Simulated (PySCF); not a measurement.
FH7Si3, SMILES F[SiH]([SiH3])[SiH3]. Heavy atoms are numbered as in [SiH:1]([F:2])([SiH3:3])[SiH3:4]. Hydrogens are named by the atom that carries them.

Geometry: PBE0-D3(BJ)/def2-SVP. The structure was generated by enumeration, and PubChem lists no compound with its InChIKey, so it may never have been made.

Computed with B3LYP/def2-TZVP run with PySCF.

ESP charges are fitted to the potential on shells at 1.4 to 2.0 van der Waals radii. Atomic charges (e), one atom of each kind:

| atom | ESP fit | meta-Löwdin | IAO |
|---|---|---|---|
| Si1 (SiH) | 0.43 | 0.63 | 0.70 |
| F2 | -0.27 | -0.51 | -0.55 |
| Si3 (SiH3) | 0.07 | 0.22 | 0.30 |
| H on Si1 | -0.09 | -0.10 | -0.13 |
| H on Si3 | -0.02 | -0.07 | -0.10 |

### Question
Give the Mayer and Wiberg (Löwdin basis) orders of the bonds. (Estimate from the structure and the level; the computed values follow.)

### Answer

```csv
bond,Mayer,Wiberg
Si1–F2,1.02,1.66
Si1–Si3,0.93,1.13
Si1–Si4,0.93,1.13
```
